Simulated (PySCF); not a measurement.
Mean harmonic wavenumber (cm⁻¹) of eight silicon and germanium compounds: PBE-D3(BJ) beside PBE0-D3(BJ), computed with PySCF for isolated molecules in the bases named; differences from unrounded values. The eight are the first of their class met in an unordered collection, after screening for sound electronic states; none was chosen by its value. Each level has its own optimised geometry.

```csv
molecule,basis,PBE0-D3(BJ),PBE-D3(BJ),difference
"C5H12Si, SMILES CCC/C=C\[SiH3]",def2-SVP,1396,1351,-45
"C2H11NSi3, SMILES [SiH3][C@@H]1[SiH2]CN1[SiH3]",def2-SVP,1144,1104,-40
"C₂H₁₀O₂Si₂, SMILES O[SiH2]CC[SiH2]O",def2-SVP,1233,1193,-40
"C2H8N2Si2, SMILES [SiH3][C@H]1[Si@@H](C=N1)N",def2-SVP,1188,1145,-43
"ClFH3NOSi, SMILES N[Si@@](O)(F)Cl",def2-SVP,1118,1081,-38
"B(Me)2(SiH3) (C2H9BSi), SMILES CB(C)[SiH3]",def2-SVP,1338,1296,-42
"Se(Br)(SiH3) (BrH3SeSi), SMILES [SiH3][Se]Br",def2-SVP,967,932,-35
"C3H9NSi2, SMILES [SiH2]1CN=C(C)[SiH2]1",def2-SVP,1240,1196,-44
```

PBE-D3(BJ) lies below PBE0-D3(BJ) in 8 and above it in 0 of the eight; the mean signed difference is -41 and the largest -45 cm⁻¹.
